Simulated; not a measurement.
Abridged output of a molecular run:

```
Functional definition: HF
2185 factors; integrals over basis functions are off by at most 9.3e-4 eV
mean field evaluation 1: about -32890.9590 eV, gradient 5.0e1 eV
mean field evaluation 2: about -32891.2068 eV, gradient 5.1e1 eV
mean field evaluation 4: about -32897.1103 eV, gradient 5.0e0 eV
mean field evaluation 8: about -32897.2162 eV, gradient 3.0e-1 eV
mean field evaluation 16: about -32897.2170 eV, gradient 1.9e-6 eV
mean field -32897.21696296 eV, -1208.9504248542 hartree, gradient 1.9e-6 eV, S^2 0.000000; 0 other end points of the search recorded, 0 dependent functions left out
19 core orbitals not correlated: weight in the atoms' cores, before any rotation towards them, 1.000 or more for the frozen orbitals, at most 0.000 for the correlated occupied ones
reference -32897.21696296 eV, -1208.9504248542 hartree; 21, 21 occupied and 336, 336 virtual orbitals, 2185 factors
second order -31.73186637 eV of doubles, -0.00000000 eV of singles
cycle   1  -32.83020473 eV  change    -1.1e0 eV  update   1.1e-1
cycle   2  -33.51440080 eV  change   -6.8e-1 eV  update   3.3e-2
cycle   3  -33.66427297 eV  change   -1.5e-1 eV  update   1.7e-2
cycle   4  -33.65734774 eV  change    6.9e-3 eV  update   4.0e-3
cycle   5  -33.65378228 eV  change    3.6e-3 eV  update   1.7e-3
cycle   6  -33.65412876 eV  change   -3.5e-4 eV  update   5.3e-4
cycle   7  -33.65397635 eV  change    1.5e-4 eV  update   2.0e-4
cycle   8  -33.65391659 eV  change    6.0e-5 eV  update   5.8e-5
cycle   9  -33.65393738 eV  change   -2.1e-5 eV  update   2.3e-5
perturbative correction -1.27011775 eV, -0.0466759664 hartree
Total energy: -32932.14101809 eV, -1210.2338602079 hartree
```

Its atoms:

Cartesian coordinates in Å:
```
C -1.650 -0.837 -0.299
Si -0.001 -0.011 0.048
C 1.220 -1.272 0.723
C -0.225 1.368 1.306
Al 0.875 0.929 -2.040
F 2.319 1.727 -2.098
Cl -0.135 0.790 -3.879
H -2.378 -0.125 -0.694
H -1.547 -1.644 -1.028
H -2.059 -1.264 0.622
H 0.847 -1.680 1.668
H 1.364 -2.106 0.033
H 2.196 -0.820 0.915
H -0.946 2.114 0.964
H 0.718 1.879 1.511
H -0.596 0.953 2.249
```

Which basis set was used?
A. def2-QZVPP
B. cc-pV(Q+d)Z
C. def2-TZVPP
D. def2-SVP

C. It gives 376 functions.

Write the keys of the input that set method, charge and spin (a neutral closed shell needs none for the last two).


```yaml
correlation: {method: ccsd_t}
```

Wall times of runs on this molecule (16 atoms): CCSD(T)/def2-SVP single point, 4.6 s; CCSD(T)/def2-TZVPP single point, 21 s. They ran on one NVIDIA H100 GPU, with 2 threads (processor not recorded). Some GPUs were shared with other jobs. The program was a development build.
